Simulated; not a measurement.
Fm I, 100 electrons, occupied as [Rn] 5f12 7s2. All-electron calculation, scalar-relativistic Kohn-Sham, LDA (Slater exchange, Perdew-Wang correlation), spin-polarised, spherical densities, point nucleus; open shells are filled with parallel spins first (spin-orbit coupling, left out, can overturn this in heavy ions). Program: a radial shooting solver on a logarithmic mesh with Libxc functionals.

X-ray form factor f0, the Fourier transform of the density (f0(0) = 100):

| sin(theta)/lambda (1/angstrom) | f0 (electrons) |
|---|---|
| 0.05 | 98.498 |
| 0.1 | 94.848 |
| 0.15 | 90.318 |
| 0.2 | 85.502 |
| 0.25 | 80.642 |
| 0.3 | 75.926 |
| 0.4 | 67.429 |
| 0.5 | 60.401 |
| 0.6 | 54.633 |
| 0.8 | 45.734 |
| 1 | 39.161 |
| 1.25 | 32.909 |
| 1.5 | 27.882 |
| 2 | 20.254 |

The calculation behind this needed 0.5 s of wall time on one thread (processor not recorded).
